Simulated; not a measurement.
Results at the PBE0-D4/def2-TZVP geometry: HOMO energy (PBE0/def2-TZVPP) -6.86 eV; HOMO energy (ωB97M-V/def2-TZVPP) -8.95 eV; HOMO–LUMO gap (ωB97M-V/def2-TZVPP) 8.07 eV.

Each molecule was computed in one conformer, which needn't be the lowest.

(1) Which molecule gave them?
A. `C[SiH2][BH][ZnH]`
B. `Cl[SiH]1[CH2][GeH2]1`
C. `Cl[SiH]1CN1`
D. `BCC(F)Cl`

Results:

(1) A. The others give `Cl[SiH]1CN1`: -7.07, -9.34, 11.14; `Cl[SiH]1[CH2][GeH2]1`: -6.76, -8.75, 10.06; `BCC(F)Cl`: -8.65, -10.96, 11.14.

Wall time of a run on species here: PBE0-D4/def2-TZVP vibrational analysis, 2.3 min. It ran on 2 threads of Intel Xeon Platinum 8259CL. Shared host; development build.
